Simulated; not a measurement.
A set of 12 reactions (ligand exchange), with CCSD(T)/CBS values in kJ/mol:

| reaction | ΔE |
| --- | --- |
| `[SiH3][O][Cd][O][SiH3]` + `B[Si](O)(F)Cl` → `B[Si](F)(Cl)O[SiH3]` + `[OH][Cd][O][SiH3]` | 1.1 |
| `CC[N](C)[Hf]([Cl])([Cl])[Cl]` + `C[SeH]` → `C[Se][Hf]([Cl])([Cl])[Cl]` + `CCNC` | -13.5 |
| `[NH2][Cd][Br]` + NH₃ → `[NH2][Cd][NH2]` + HBr | 159.5 |
| `FCBCl` + H₂Se → `ClB[SeH]` + `CF` | -79.5 |
| `CB(O)F` + H₂S → `CB(O)S` + H–F | 79.7 |
| `C[CH]([GeH3])C#N` + `CO[SiH](O)F` → `CO[SiH](F)[O][GeH3]` + `CCC#N` | -54.1 |
| `N[SiH]([SiH3])[SiH3]` + H₂Se → `N[SiH]([SiH3])[SeH]` + SiH₄ | -71.4 |
| `C[SiH](Cl)OC=S` + CH₃OH → `CO[SiH](C)Cl` + `OC=S` | -11.4 |
| `C[N]([SiH2]Cl)[GeH2][Cl]` + HI → `[Cl][GeH2][I]` + `CN[SiH2]Cl` | -57.4 |
| `C#[C][InH2]` + `[NH2][GaH][OH]` → `[OH][GaH][NH][InH2]` + `C#C` | -7.7 |
| `BC1CC1` + `CCN` → `BNCC` + `C1CC1` | -127.2 |
| `O[SiH2]/C=C/[SiH3]` + `CN[SiH2]Cl` → `CN([SiH2]O)[SiH2]Cl` + `C=C[SiH3]` | -63.6 |

Calculated with an electronic-structure code (gas phase, PBE0-D4/def2-TZVP geometries, no zero-point term in ΔE). CCSD(T)/CBS is the MP2 limit (def2-TZVPP, def2-QZVPP) plus CCSD(T) − MP2 in def2-TZVPP, frozen cores. This one scheme is used for every species. Functionals use def2-TZVPP. B3LYP here is the variant with VWN-RPA as its local correlation; programs differ in this. Elements past krypton have def2 core potentials. For Br, Cd, Ga, Ge, Hf, I, In, Se outer-core shells are correlated without core-valence functions, which leaves a few kJ/mol of doubt a bond. Scalar relativity is left out up to krypton. Each species was taken in one conformer, which may not be the lowest.

(1) Give the mean, mean absolute and largest difference (level minus CCSD(T)/CBS, kJ/mol) for: r2SCAN-D4, PBE0-D4, B3LYP-D4, ωB97M-V, PBE, r2SCAN, PBE0, B3LYP, HF/def2-TZVPP, SCS-MP2/def2-TZVPP, CCSD(T)/def2-TZVPP, MP2/def2-QZVPP, HF/CBS(def2), CCSD/CBS(def2). (Best estimate.)

The largest T1 diagnostic in the set is 0.018, for `OC=S` (customary mark 0.02).

CCSD(T)/CBS is a level of theory with its own doubt, and the functionals carry their triple-zeta basis error, so these figures describe this set and don't rank the functionals.

## Answers

(1) The calculation gave: 
```csv
level,mean,mean absolute,largest
r2SCAN-D4,0.5,3.5,-7.5
PBE0-D4,1.3,4.2,-9.9
B3LYP-D4,0.5,4.2,8.9
ωB97M-V,1.9,4.1,10.0
PBE,0.4,6.7,-16.1
r2SCAN,0.4,4.2,-10.1
PBE0,1.5,5.9,-16.3
B3LYP,1.1,6.9,16.6
HF/def2-TZVPP,4.5,13.9,35.8
SCS-MP2/def2-TZVPP,-0.1,4.4,-8.6
CCSD(T)/def2-TZVPP,1.7,4.2,8.9
MP2/def2-QZVPP,-2.3,2.7,-8.9
HF/CBS(def2),4.1,13.8,34.5
CCSD/CBS(def2),0.8,1.9,5.0
```

Wall times of runs on species here (2 to 16 atoms): PBE0-D4/def2-TZVPP single point (46 runs), 0.15 to 67 s each on 2 to 4 threads, plus one NVIDIA H100 GPU for 5 of the runs; B97M-V/def2-TZVPP single point (41 runs), 0.45 s to 3.9 min each on 2 to 4 threads, plus one NVIDIA H100 GPU for 3 of the runs; MP2/def2-QZVPP single point (34 runs), 4.7 to 92 s each on 2 to 4 threads, plus one NVIDIA H100 GPU for 6 of the runs; PBE0-D4/def2-TZVP vibrational analysis (40 runs), 1.2 s to 4.1 min each on 2 to 4 threads, plus one NVIDIA H100 GPU for 3 of the runs. They ran on various AMD EPYC, Arm Neoverse and Intel Xeon processors (where recorded). Some hosts and some GPUs were shared, so the times are rough. The program was a development build.
